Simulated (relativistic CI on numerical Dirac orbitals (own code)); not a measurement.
Mc II: what numerical and physical settings do to a radial Dirac CI calculation

Reference input:

```
atom Mc  Z=115  charge=1  electrons=114
nucleus A=290  rms_radius_fm=6.1036
hamiltonian dirac-coulomb  breit=on  qed=on  c_scale=1
orbitals kli  potential=per-configuration
slater_scale 1
correlation none
mixing on
grid step=0.0125 r_max=196.9
scf mixing=0.4 start=green max_iterations=150 tolerance=2e-08 node_fill=0.05
configurations
  [Rn] 5f14 6d10 7s2 7p2
  [Rn] 5f14 6d10 7s2 7p 7d
  [Rn] 5f14 6d10 7s2 7p 8s
  [Rn] 5f14 6d10 7s 7p3
  [Rn] 5f14 6d10 7s2 7d2
end
```

Computed lowest total energy -50796.75426 Ha, first excitation 43884.5 cm⁻¹, 60 SCF steps. Runs with settings changed; * marks those that are bad on purpose (the QED terms keep the true α when c is scaled):

| Changed | Outcome | Lowest level | ΔE (Ha) | First excitation (cm⁻¹) | SCF steps | Message |
| --- | --- | --- | --- | --- | --- | --- |
| speed of light × 0.8, SCF mixing 0.1 | converged | 7s²7p² ³P0 | -11600 | 202493.0 | 100 | orbitals of one symmetry overlap by 7.4e-03 |
| end of the grid at 295.35 bohr | converged | 7s²7p² ³P0 | -7.28e-12 | 43884.5 | 60 |  |
| SCF mixing 0.1, node fill of the KLI weights 0 | converged | 7s²7p² ³P0 | 0.0372 | 43314.5 | 81 |  |
| start potential thomas-fermi, node fill of the KLI weights 0, Slater scale 0.6 | converged | 7s²7p² ³P0 | 0.0349 | 45344.4 | 58 |  |
| charge 2 * | refused |  |  |  | 0 | configuration [Rn] 5f14 6d10 7s2 7p2 has 114 electrons, the ion has 113 |
| SCF mixing 2.5 * | converged | 7s²7p² ³P0 | -2.21e-08 | 43884.5 | 115 |  |

With so few configurations and no correlation, terms lie too far apart (by 10 to 50 % near neutrality), their order can be wrong, and levels of other configurations are missing.
